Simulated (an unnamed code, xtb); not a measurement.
PBE against PBE0 for [GeH5O4]+ (SMILES [OH][Ge]([OH])([OH])[OH2+]), multiplicity 1. Each level is taken at its own relaxed geometries (xtb for GFN2-xTB; the unnamed code for the rest; where no basis is named, def2-TZVP; DFT functionals carry a dispersion term only where D3 is named).

The structure compared is the lowest at PBE0 among those that both levels reach and that pass the checks made (modes over 15 cm⁻¹, clear bonding, no singlet with degenerate open orbitals and, where defined, T1 under 0.022 for singlets or 0.03 for open shells and <S²> within 0.1 of the pure value). Its geometry at PBE0:

```xyz
10

O      0.2971    -0.0780     1.8573
Ge     0.3584    -0.1144     0.1451
O      0.2200    -1.6116    -0.6924
O      1.2893     1.1486    -0.5512
O     -1.4436     0.4432    -0.3679
H      0.0419    -0.8944     2.3041
H      0.9471    -1.8533    -1.2786
H      1.8678     1.6296     0.0538
H     -1.7082     1.3750    -0.3811
H     -1.8696    -0.0449    -1.0894
```
Charge +1, spin multiplicity 1.

```tsv
quantity	GFN2-xTB	PBE	PBE0	PBE − PBE0
shortest O–Ge bond (Å)	1.666	1.738	1.714	+0.025
longest O–Ge bond (Å)	2.132	2.001	1.955	+0.047
mean O–H bond (Å)	0.964	0.979	0.967	+0.012
highest mode (cm⁻¹)	3535	3681	3847	-166
harmonic zero-point energy (kcal/mol)	37.63	40.51	42.10	-1.59
```

The ab initio and DFT runs are restricted. Only some starts were tried; other isomers or loose complexes may lie lower. Modes are matched by rank, not by symmetry. 

PBE0 is itself an approximate functional, so these are differences between two approximations. Differences are taken before rounding.
Bonds are judged by distance (1.2 times the sum of covalent radii, 1.32 for bridging hydrogen, 1.5 where pieces are held stiffly; atoms across a flat four-ring of two O, N, S or halogen bridges, and doubly bridged s-block atoms, are not joined).
